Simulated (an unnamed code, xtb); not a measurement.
Bond length: GFN2-xTB against PBE0 for 22 species with Si–H bonds (Å; each level at its own relaxed geometries; xtb for GFN2-xTB; the unnamed code for the rest; where no basis is named, def2-TZVP; DFT functionals carry a dispersion term only where D3 is named).

```csv
species,quantity,GFN2-xTB
"C2H11NSi2 (SMILES CC(N)([SiH3])[SiH3]), singlet",mean Si–H bond,1.464
"CH9NSi2 (SMILES [SiH3]CN[SiH3]), singlet",mean Si–H bond,1.465
"C2H6Cl2Si (SMILES [SiH3][C@@H](Cl)CCl), singlet",mean Si–H bond,1.460
"CH4Cl2Si (SMILES C[SiH](Cl)Cl), singlet",mean Si–H bond,1.457
"C2H9NSi (SMILES CN(C)[SiH3]), singlet",mean Si–H bond,1.466
"C2H8Cl2Si2 (SMILES [SiH3]C([SiH3])C(Cl)Cl), singlet",mean Si–H bond,1.462
"C2H9NSi2, CC[Si@H]1N[SiH2]1 (C1), singlet",mean Si–H bond,1.467
"CH10Si3 (SMILES C[SiH]([SiH3])[SiH3]), singlet",mean Si–H bond,1.468
"C2H9ClSi2 (SMILES C[SiH2][SiH2]CCl), singlet",mean Si–H bond,1.471
"C2H7FSi (SMILES FCC[SiH3]), singlet",mean Si–H bond,1.463
"CH7FSi2 (SMILES FC[SiH2][SiH3]), singlet",mean Si–H bond,1.467
"CH7ClSi2 (SMILES C[Si@H]([SiH3])Cl), singlet",mean Si–H bond,1.467
"C2H6F2Si (SMILES C[SiH2]C(F)F), singlet",mean Si–H bond,1.464
"C2H10Si2 (SMILES CC[SiH2][SiH3]), singlet",mean Si–H bond,1.469
"C3H12Si2 (SMILES CC[Si@H](C)[SiH3]), singlet",mean Si–H bond,1.470
"C2H6OSi2 (SMILES C1=C[SiH2][SiH2]O1), singlet",mean Si–H bond,1.465
"[C4H5Si]+, singlet",mean Si–H bond,1.449
"CH12Si4 (SMILES C[Si]([SiH3])([SiH3])[SiH3]), singlet",mean Si–H bond,1.466
"H5NSi2, N1[SiH2][SiH2]1 (C2v), singlet",mean Si–H bond,1.465
"ClH5O2Si2 (SMILES O[Si](O)([SiH3])Cl), singlet",mean Si–H bond,1.467
"C2H7NSi (SMILES C=C[SiH2]N), singlet",mean Si–H bond,1.470
"C4H12Si (SMILES CC[SiH](C)C), singlet",mean Si–H bond,1.476
```

Q: In which direction, and by how much, should these GFN2-xTB values differ from PBE0?

A: Over these rows GFN2-xTB lies above PBE0 in 0 and below it in 22. Mean signed difference -0.022 Å (median -0.022), mean absolute 0.022 Å. Range: -0.026 ([C4H5Si]+, singlet) to -0.020 (CH4Cl2Si (SMILES C[SiH](Cl)Cl), singlet); nearest: CH4Cl2Si (SMILES C[SiH](Cl)Cl), singlet; ClH5O2Si2 (SMILES O[Si](O)([SiH3])Cl), singlet; C4H12Si (SMILES CC[SiH](C)C), singlet.

| species | quantity | GFN2-xTB | PBE | PBE0 | GFN2-xTB − PBE0 |
|---|---|---|---|---|---|
| C2H11NSi2 (SMILES CC(N)([SiH3])[SiH3]), singlet | mean Si–H bond | 1.464 | 1.498 | 1.489 | -0.024 |
| CH9NSi2 (SMILES [SiH3]CN[SiH3]), singlet | mean Si–H bond | 1.465 | 1.498 | 1.489 | -0.024 |
| C2H6Cl2Si (SMILES [SiH3][C@@H](Cl)CCl), singlet | mean Si–H bond | 1.460 | 1.494 | 1.484 | -0.024 |
| CH4Cl2Si (SMILES C[SiH](Cl)Cl), singlet | mean Si–H bond | 1.457 | 1.487 | 1.477 | -0.020 |
| C2H9NSi (SMILES CN(C)[SiH3]), singlet | mean Si–H bond | 1.466 | 1.500 | 1.490 | -0.024 |
| C2H8Cl2Si2 (SMILES [SiH3]C([SiH3])C(Cl)Cl), singlet | mean Si–H bond | 1.462 | 1.494 | 1.485 | -0.024 |
| C2H9NSi2, CC[Si@H]1N[SiH2]1 (C1), singlet | mean Si–H bond | 1.467 | 1.501 | 1.490 | -0.023 |
| CH10Si3 (SMILES C[SiH]([SiH3])[SiH3]), singlet | mean Si–H bond | 1.468 | 1.499 | 1.490 | -0.022 |
| C2H9ClSi2 (SMILES C[SiH2][SiH2]CCl), singlet | mean Si–H bond | 1.471 | 1.501 | 1.491 | -0.021 |
| C2H7FSi (SMILES FCC[SiH3]), singlet | mean Si–H bond | 1.463 | 1.496 | 1.487 | -0.024 |
| CH7FSi2 (SMILES FC[SiH2][SiH3]), singlet | mean Si–H bond | 1.467 | 1.498 | 1.488 | -0.021 |
| CH7ClSi2 (SMILES C[Si@H]([SiH3])Cl), singlet | mean Si–H bond | 1.467 | 1.497 | 1.488 | -0.021 |
| C2H6F2Si (SMILES C[SiH2]C(F)F), singlet | mean Si–H bond | 1.464 | 1.496 | 1.487 | -0.023 |
| C2H10Si2 (SMILES CC[SiH2][SiH3]), singlet | mean Si–H bond | 1.469 | 1.499 | 1.490 | -0.022 |
| C3H12Si2 (SMILES CC[Si@H](C)[SiH3]), singlet | mean Si–H bond | 1.470 | 1.501 | 1.492 | -0.022 |
| C2H6OSi2 (SMILES C1=C[SiH2][SiH2]O1), singlet | mean Si–H bond | 1.465 | 1.496 | 1.486 | -0.021 |
| [C4H5Si]+, singlet | mean Si–H bond | 1.449 | 1.487 | 1.475 | -0.026 |
| CH12Si4 (SMILES C[Si]([SiH3])([SiH3])[SiH3]), singlet | mean Si–H bond | 1.466 | 1.498 | 1.489 | -0.023 |
| H5NSi2, N1[SiH2][SiH2]1 (C2v), singlet | mean Si–H bond | 1.465 | 1.498 | 1.487 | -0.022 |
| ClH5O2Si2 (SMILES O[Si](O)([SiH3])Cl), singlet | mean Si–H bond | 1.467 | 1.495 | 1.486 | -0.020 |
| C2H7NSi (SMILES C=C[SiH2]N), singlet | mean Si–H bond | 1.470 | 1.502 | 1.492 | -0.022 |
| C4H12Si (SMILES CC[SiH](C)C), singlet | mean Si–H bond | 1.476 | 1.505 | 1.496 | -0.020 |

PBE0 is itself an approximate functional, so these are differences between two approximations. How the rows were picked: each rests on the lowest structure that PBE0 found for a species, here main-group singlets alone whose bonds of this kind lie within 0.06 Å of each other, and only if it has the bonds drawn (isomer and cluster sets apart). 220 such values of this class stand on points that pass the checks (modes over 15 cm⁻¹, clear bonding, no singlet with degenerate open orbitals and, where defined, T1 under 0.022 for singlets or 0.03 for open shells and <S²> within 0.1 of the pure value); species with a large T1 in CCSD(T) are not taken. For 118 of them GFN2-xTB reaches like points (same bonds, angles within 12°, torsions within 30°, angle sums at three-coordinate atoms within 8°) that pass too; the other 102 are left out, so the spread may be understated. These 22, one a species, are a random draw from those not tabulated elsewhere. Differences are taken before rounding.
